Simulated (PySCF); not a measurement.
Basis-set dependence of population analyses: `N[SiH2][CH2][GeH3]`

Species: CH₉GeNSi.
Geometry (PBE0-D3(BJ)/def2-SVP, Å), atoms numbered from 1 in this order:
```xyz
13
CH9GeNSi angstrom
N     -1.7176    0.7850   -0.3243
Si    -1.1047   -0.8359   -0.2112
C      0.7211   -0.8130   -0.6368
Ge     1.6526    0.7261    0.1430
H     -1.6906    1.2794   -1.2094
H     -2.5456    1.0421    0.2008
H     -1.7992   -1.8438   -1.0855
H     -1.3162   -1.2558    1.2084
H      0.8612   -0.7856   -1.7305
H      1.1955   -1.7430   -0.2826
H      1.2325    0.9278    1.6107
H      3.1786    0.4904    0.0997
H      1.3393    2.0038   -0.6560
```

PBE0 throughout (PySCF), one geometry, spherical d and f functions. Geometry: PBE0-D3(BJ)/def2-SVP, one conformer, isolated molecule. The calculation is non-relativistic, for germanium too. Atoms taken as equivalent share a column and are averaged. The first 7 of 8 kinds of atom are listed.

Mulliken charges (e):

```csv
basis,functions,N1,Si2,C3,Ge4,H5/H6,H7/H8,H9/H10
STO-3G,46,-0.595,+0.720,-0.436,+0.376,+0.164,-0.137,+0.066
pcSseg-0,74,-1.060,+1.054,-1.402,+0.465,+0.322,-0.083,+0.290
6-31G,76,-1.010,+0.895,-0.907,+0.421,+0.331,-0.131,+0.215
6-31G*,96,-0.930,+0.641,-0.686,-0.015,+0.350,-0.095,+0.206
cc-pVDZ,118,-0.316,+0.381,-0.363,+0.226,+0.110,-0.077,+0.079
def2-SVP,123,-0.422,+0.539,-0.494,+0.303,+0.138,-0.097,+0.096
aug-cc-pVDZ,190,-0.301,+0.108,+0.149,-0.385,-0.034,+0.264,-0.314
def2-TZVP,201,-0.639,+0.335,-0.469,+0.097,+0.242,-0.044,+0.151
cc-pVTZ,263,-0.353,+0.287,-0.368,+0.297,+0.142,-0.059,+0.102
pcSseg-2,304,-0.585,+0.725,-0.380,+0.311,+0.166,-0.148,+0.073
```

IAO charges (e):

```csv
basis,functions,N1,Si2,C3,Ge4,H5/H6,H7/H8,H9/H10
STO-3G,46,-0.700,+0.838,-0.766,+0.655,+0.192,-0.134,+0.129
pcSseg-0,74,-0.790,+0.770,-0.802,+0.411,+0.253,-0.114,+0.169
6-31G,76,-0.817,+0.752,-0.781,+0.428,+0.266,-0.112,+0.168
6-31G*,96,-0.835,+0.875,-0.789,+0.434,+0.262,-0.147,+0.160
cc-pVDZ,118,-0.828,+0.870,-0.793,+0.467,+0.261,-0.146,+0.160
def2-SVP,123,-0.822,+0.887,-0.793,+0.479,+0.257,-0.152,+0.157
aug-cc-pVDZ,190,-0.859,+0.874,-0.801,+0.466,+0.271,-0.143,+0.163
def2-TZVP,201,-0.868,+0.919,-0.822,+0.485,+0.271,-0.155,+0.165
cc-pVTZ,263,-0.863,+0.905,-0.819,+0.481,+0.271,-0.152,+0.165
pcSseg-2,304,-0.871,+0.918,-0.821,+0.481,+0.272,-0.155,+0.165
```

Hirshfeld charges (e):

| basis | functions | N1 | Si2 | C3 | Ge4 | H5/H6 | H7/H8 | H9/H10 |
| --- | --- | --- | --- | --- | --- | --- | --- | --- |
| STO-3G | 46 | -0.326 | +0.434 | -0.163 | +0.263 | +0.087 | -0.097 | +0.007 |
| pcSseg-0 | 74 | -0.318 | +0.368 | -0.232 | +0.311 | +0.115 | -0.093 | +0.032 |
| 6-31G | 76 | -0.315 | +0.348 | -0.236 | +0.284 | +0.118 | -0.088 | +0.046 |
| 6-31G* | 96 | -0.302 | +0.326 | -0.227 | +0.245 | +0.121 | -0.091 | +0.049 |
| cc-pVDZ | 118 | -0.300 | +0.348 | -0.237 | +0.286 | +0.119 | -0.095 | +0.043 |
| def2-SVP | 123 | -0.303 | +0.354 | -0.239 | +0.286 | +0.119 | -0.096 | +0.043 |
| aug-cc-pVDZ | 190 | -0.316 | +0.360 | -0.257 | +0.295 | +0.117 | -0.089 | +0.044 |
| def2-TZVP | 201 | -0.312 | +0.350 | -0.249 | +0.290 | +0.119 | -0.091 | +0.044 |
| cc-pVTZ | 263 | -0.311 | +0.352 | -0.250 | +0.294 | +0.120 | -0.091 | +0.045 |
| pcSseg-2 | 304 | -0.317 | +0.359 | -0.256 | +0.295 | +0.119 | -0.091 | +0.045 |

Some averages cover members that differ in this geometry, most widely: H9/H10, Mulliken in aug-cc-pVDZ -0.374 to -0.254; H7/H8, Mulliken in aug-cc-pVDZ +0.226 to +0.302; H7/H8, Mulliken in pcSseg-0 -0.103 to -0.063; H5/H6, Mulliken in aug-cc-pVDZ -0.051 to -0.018 e.

Task: Which scheme is steadiest as the basis changes?

Result: Largest range over the bases for any column: Hirshfeld 0.11 e, IAO 0.24 e, Mulliken 1.55 e. Hirshfeld charges move least and Mulliken charges most, counted in e. Without the minimal STO-3G basis the ranges are Hirshfeld 0.07, IAO 0.17, Mulliken 1.55 e.

Task: How much do the charges still move between the two largest bases, cc-pVTZ and pcSseg-2?

Result: At most, over all atoms: Mulliken 0.437 e, IAO 0.012 e, Hirshfeld 0.007 e.

Task: What do the same runs give for the total energy, the frontier levels and the dipole moment?

Result: 
```tsv
basis	energy (Eh)	HOMO (eV)	LUMO (eV)	μ (D)
STO-3G	-2435.8490	-3.52	7.72	1.04
pcSseg-0	-2461.3192	-7.00	1.16	1.50
6-31G	-2463.8388	-6.89	1.04	1.46
6-31G*	-2463.9701	-7.06	1.05	1.36
cc-pVDZ	-2464.2487	-7.10	1.06	1.30
def2-SVP	-2463.8622	-7.18	1.09	1.35
aug-cc-pVDZ	-2464.2621	-7.33	-0.31	1.14
def2-TZVP	-2464.3380	-7.36	0.46	1.23
cc-pVTZ	-2464.3758	-7.32	0.60	1.23
pcSseg-2	-2464.3874	-7.40	0.17	1.19
```

The dipole is fixed by the density alone, so its range of 0.46 D shows that the density itself changes with the basis, not only its division among atoms.

Timing: 10 timed runs behind this (inputs of 13 atoms) took 3.6 to 49 s of wall time each (median 11 s), on one thread of Arm Neoverse V2. Of these: PBE0/STO-3G NMR shielding, 3.6 s; PBE0/6-31G NMR shielding, 7.2 s; PBE0/def2-SVP NMR shielding, 11 s; PBE0/cc-pVDZ NMR shielding, 12 s; PBE0/def2-TZVP NMR shielding, 23 s; PBE0/pcSseg-2 NMR shielding, 49 s. Each time covers all that its run computed. The hosts were shared, so the times are rough.
